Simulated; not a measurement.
All-electron atom: Bk XXXI in [Kr] 4d10 4f14 5s2 5p5 (the NIST ground configuration). Calculated with a radial shooting solver on a logarithmic mesh with Libxc functionals: non-relativistic Kohn-Sham, LB94 model potential, spin-polarised, spherical densities, point nucleus; open shells are filled with parallel spins first (spin-orbit coupling, left out, can overturn this in heavy ions); relativity is left out, which matters for an element this heavy.

Normalised radial functions P(r) = r R(r), r in bohr:

r	5s up	5s down
0.0006734	0.0589	0.0591
0.0008769	0.0752	0.0754
0.001133	0.0946	0.0949
0.001475	0.1191	0.1194
0.001921	0.1481	0.1485
0.002501	0.1816	0.1821
0.00323	0.2172	0.2177
0.004207	0.2541	0.2548
0.005477	0.2862	0.2869
0.007132	0.3045	0.3053
0.009213	0.2973	0.2981
0.012	0.2489	0.2495
0.01562	0.1441	0.1444
0.02034	-0.0223	-0.0223
0.02628	-0.2243	-0.2249
0.03421	-0.4167	-0.4178
0.04455	-0.4908	-0.4921
0.05801	-0.3365	-0.3374
0.07494	0.0521	0.0523
0.09758	0.5214	0.5227
0.1271	0.6806	0.6823
0.1654	0.2298	0.2303
0.2154	-0.5926	-0.5941
0.2783	-0.9727	-0.9751
0.3624	-0.3350	-0.3358
0.4718	0.9019	0.9040
0.6144	1.5681	1.5693
0.7936	1.2194	1.2170
1.033	0.4959	0.4940
1.346	0.0981	0.0976
1.752	0.0081	0.0080

5s up: eigenvalue -1040.2 eV, 4 radial nodes at r = 0.0197, 0.0728, 0.179, 0.390 bohr, <r> = 0.635 bohr, 90 % of the charge inside 0.882 bohr. 5s down: eigenvalue -1039.6 eV, 4 radial nodes at r = 0.0197, 0.0728, 0.179, 0.390 bohr, <r> = 0.635 bohr, 90 % of the charge inside 0.882 bohr.

Timing: the run behind this took 0.26 s of wall time on one thread (processor not recorded).
